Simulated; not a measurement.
```yaml
crystal:
  periodic: [false, false, false]
  atoms:
    - {symbol: Mg, position_ang: [-3.073774, -0.188906, 0.100044]}
    - {symbol: C, position_ang: [2.670077, 0.164361, -0.085505]}
    - {symbol: C, position_ang: [-1.139139, -0.070194, 0.036168]}
    - {symbol: C, position_ang: [0.091252, 0.005508, -0.003500]}
    - {symbol: C, position_ang: [1.451584, 0.089231, -0.047206]}
basis:
  gaussian: {orbitals: def2-mTZVP, final_grid: {core_spheres: 8, valence_spheres: 7, degree: 23}}
total_charge: 1
magnetization: {spin_polarized: false, initial_magnetization: 1}
hamiltonian: {xc: {name: SVWN5}}
output: {forces: true}
```

```sh
$ dft run in.yaml --threads 4 --pin off --events-out ev --progress --plain --max-ram 3916MiB
```

It prints (some lines left out):

```
Functional definition: SVWN5
921 factors; their error is unknown
mean field evaluation 1: about -9491.3326 eV, gradient 9.2e1 eV
mean field evaluation 2: about -9254.2416 eV, gradient 2.3e2 eV
mean field evaluation 4: about -9486.4534 eV, gradient 8.6e1 eV
mean field evaluation 8: about -9512.2155 eV, gradient 2.4e1 eV
mean field evaluation 16: about -9491.3346 eV, gradient 9.2e1 eV
mean field evaluation 32: about -9514.5606 eV, gradient 1.5e-2 eV
mean field evaluation 64: about -9514.5607 eV, gradient 7.8e-5 eV
mean field evaluation 96: about -9491.2141 eV, gradient 4.5e1 eV
mean field evaluation 128: about -9514.5606 eV, gradient 4.6e-2 eV
mean field evaluation 160: about -9514.5478 eV, gradient 1.6e0 eV
mean field evaluation 192: about -9514.5580 eV, gradient 7.4e-1 eV
mean field evaluation 224: about -9507.2452 eV, gradient 1.8e1 eV
mean field evaluation 256: about -9514.5606 eV, gradient 9.2e-4 eV
mean field evaluation 288: about -9487.6270 eV, gradient 4.3e1 eV
mean field -9514.56074651 eV, -349.6536582334 hartree, gradient 2.5e-10 eV, S^2 0.750000; 9 other end points of the search recorded, 0 dependent functions left out
reference -9514.56077535 eV, -349.6536592931 hartree; 18, 17 occupied and 72, 73 virtual orbitals, 921 factors
Total energy: -9514.56077535 eV, -349.6536592931 hartree
Atom 0 at    -3.073774    -0.188906     0.100044 Å, force     0.182633     0.009313    -0.018006 eV/Å
Atom 1 at     2.670077     0.164361    -0.085505 Å, force     0.642115     0.091798     0.311809 eV/Å
Atom 2 at    -1.139139    -0.070194     0.036168 Å, force     0.047967     0.001974    -0.007847 eV/Å
Atom 3 at     0.091252     0.005508    -0.003500 Å, force     1.114663     0.123588     0.313699 eV/Å
Atom 4 at     1.451584     0.089231    -0.047206 Å, force    -1.987379    -0.226674    -0.599654 eV/Å
Dipole moment:    -2.962441    -0.193214     0.025339 e Å
```

Hardware: 4 threads of Arm Neoverse V1 on a shared host. Wall time 10 s.

With spin_polarized false and unpaired electrons the run is restricted open-shell.

The dipole of an ion depends on the origin.
